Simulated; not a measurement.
Program: an electronic-structure code.

The input (input.yaml):

```yaml
crystal:
  periodic: [false, false, false]
  atoms:
    - { symbol: Ge, position_ang: [0.026181, -0.006694, -0.041342] }
    - { symbol: F, position_ang: [-0.026008, -0.242578, 1.715036] }
    - { symbol: H, position_ang: [1.502228, 0.082121, -0.451914] }
    - { symbol: F, position_ang: [-0.83058, 1.382484, -0.712546] }
    - { symbol: Cl, position_ang: [-1.030958, -1.727126, -0.635797] }
basis:
  gaussian: { orbitals: def2-SVP }
hamiltonian:
  xc: pbe
  dispersion: d4
md:
  timestep: 0.5
  n_steps: 25
  ensemble: nve
  temperature: 700.0
  initial_velocities: maxwell_boltzmann
  seed: 464653
  temperature_schedule: [{ n_steps: 10, end_temperature: 100.0 }]
```

Command:

```bash
$ dft run input.yaml --threads 2 --pin off --max-ram 3072MiB --backend cpu --events-out ev --progress --plain --runs-dir out
```

Q: What does the program answer?

A: The program refused the input.

```
Error: invalid value for `md.temperature_schedule`: only applies to ensemble: nvt_langevin, nvt_nose_hoover or npt_langevin, whose set-point it moves — drop it or switch ensemble
```

The PBE-D4/def2-SVP dynamics run behind this (5 atoms in its input) lasted 0.02 s of wall time on 2 threads of Arm Neoverse V2. The host was shared, and the program was a development build.
